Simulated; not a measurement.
An input meant for Tb(fmdH)3 (C3H9N6Tb) (charge 0, septet).

```yaml
crystal:
  periodic: [false, false, false]
  atoms:
    - {symbol: Tb, position_ang: [0.005129, 0.004497, -0.004470]}
    - {symbol: N, position_ang: [0.682150, -0.265039, 2.251160]}
    - {symbol: C, position_ang: [1.946774, 0.003509, 1.955277]}
    - {symbol: N, position_ang: [2.251572, 0.290129, 0.696991]}
    - {symbol: H, position_ang: [0.519021, -0.484982, 3.227540]}
    - {symbol: H, position_ang: [2.732272, -0.015669, 2.741910]}
    - {symbol: H, position_ang: [3.234321, 0.485644, 0.541113]}
    - {symbol: N, position_ang: [-2.249376, 0.684328, 0.265991]}
    - {symbol: C, position_ang: [-1.952931, 1.948081, -0.004630]}
    - {symbol: N, position_ang: [-0.692853, 2.253088, -0.284042]}
    - {symbol: H, position_ang: [-3.227587, 0.520740, 0.477470]}
    - {symbol: H, position_ang: [-2.741047, 2.732392, 0.001850]}
    - {symbol: H, position_ang: [-0.536699, 3.234897, -0.483860]}
    - {symbol: N, position_ang: [-0.264231, -2.249462, -0.686003]}
    - {symbol: C, position_ang: [0.005901, -1.951586, -1.949591]}
    - {symbol: N, position_ang: [0.288513, -0.691841, -2.252567]}
    - {symbol: H, position_ang: [-0.479774, -3.226989, -0.523815]}
    - {symbol: H, position_ang: [-0.006963, -2.737688, -2.735715]}
    - {symbol: H, position_ang: [0.485828, -0.534049, -3.234609]}
basis:
  gaussian: {orbitals: def2-SVP}
magnetization: {spin_polarized: true, initial_magnetization: 14}
hamiltonian: {xc: {name: r2SCANh}, dispersion: d3bjatm}
output: {forces: true}
```

```sh
$ dft run in.yaml --threads 4 --pin off --events-out ev --progress --plain --max-ram 6963MiB
```

It prints (some lines left out):

```
Functional definition: r2SCANh
basis functions trapped inside cores are left out: 1
2518 factors; integrals over basis functions are off by at most 1.3e-3 eV
mean field evaluation 1: about -34525.0561 eV, gradient 1.4e2 eV
mean field evaluation 2: about -32620.6130 eV, gradient 1.0e3 eV
mean field evaluation 4: about -34553.2144 eV, gradient 6.8e1 eV
mean field evaluation 8: about -34513.4957 eV, gradient 1.7e2 eV
mean field evaluation 16: about -34574.6066 eV, gradient 1.1e-1 eV
mean field evaluation 32: about -34573.5963 eV, gradient 2.5e0 eV
mean field -34574.60696514 eV, -1270.5933704587 hartree, gradient 2.9e-5 eV, S^2 56.038991; 5 other end points of the search recorded, 0 dependent functions left out
reference -34574.60702038 eV, -1270.5933724886 hartree; 60, 46 occupied and 188, 202 virtual orbitals, 2518 factors
Total energy: -34574.76375501 eV, -1270.5991323800 hartree
Atom 0 at     0.005129     0.004497    -0.004470 Å, force     0.015314     0.029652    -0.004393 eV/Å
Atom 1 at     0.682150    -0.265039     2.251160 Å, force    -3.002092    -0.257821    -0.979601 eV/Å
Atom 2 at     1.946774     0.003509     1.955277 Å, force     4.642943    -0.044423     4.697978 eV/Å
Atom 3 at     2.251572     0.290129     0.696991 Å, force    -0.942748     0.257226    -3.017296 eV/Å
Atom 4 at     0.519021    -0.484982     3.227540 Å, force    -0.068615    -0.044856     0.021491 eV/Å
Atom 5 at     2.732272    -0.015669     2.741910 Å, force    -0.250823     0.008141    -0.251089 eV/Å
Atom 6 at     3.234321     0.485644     0.541113 Å, force     0.018964     0.059778    -0.074777 eV/Å
Atom 7 at    -2.249376     0.684328     0.265991 Å, force     0.969075    -3.014894     0.250299 eV/Å
Atom 8 at    -1.952931     1.948081    -0.004630 Å, force    -4.683746     4.659418     0.026485 eV/Å
Atom 9 at    -0.692853     2.253088    -0.284042 Å, force     3.006937    -0.951347    -0.257923 eV/Å
Atom 10 at    -3.227587     0.520740     0.477470 Å, force    -0.019156    -0.068241     0.049405 eV/Å
Atom 11 at    -2.741047     2.732392     0.001850 Å, force     0.251942    -0.252909    -0.005775 eV/Å
Atom 12 at    -0.536699     3.234897    -0.483860 Å, force     0.075371     0.020933    -0.055309 eV/Å
Atom 13 at    -0.264231    -2.249462    -0.686003 Å, force    -0.255291     0.967877     3.013795 eV/Å
Atom 14 at     0.005901    -1.951586    -1.949591 Å, force    -0.031010    -4.683434    -4.661579 eV/Å
Atom 15 at     0.288513    -0.691841    -2.252567 Å, force     0.255717     3.010562     0.949740 eV/Å
Atom 16 at    -0.479774    -3.226989    -0.523815 Å, force    -0.047258    -0.020243     0.067689 eV/Å
Atom 17 at    -0.006963    -2.737688    -2.735715 Å, force     0.006666     0.250024     0.251333 eV/Å
Atom 18 at     0.485828    -0.534049    -3.234609 Å, force     0.057811     0.074556    -0.020473 eV/Å
Dipole moment:    -0.007211    -0.009886     0.003069 e Å
```

In this input the spin is set far too high (14 unpaired electrons typed, 6 in the septet as meant). The run converged. The result belongs to that input, not to the species as meant.

In the def2 sets Tb takes a core potential; there is no spin–orbit coupling. With an open 4f shell the SCF may have ended on a state above the lowest.

Time and hardware: a run of the calculation behind this (19 atoms in its input) needed 63 s (wall time) on 4 threads of Arm Neoverse V2. The host was shared, so the time is rough. The program was a development build.
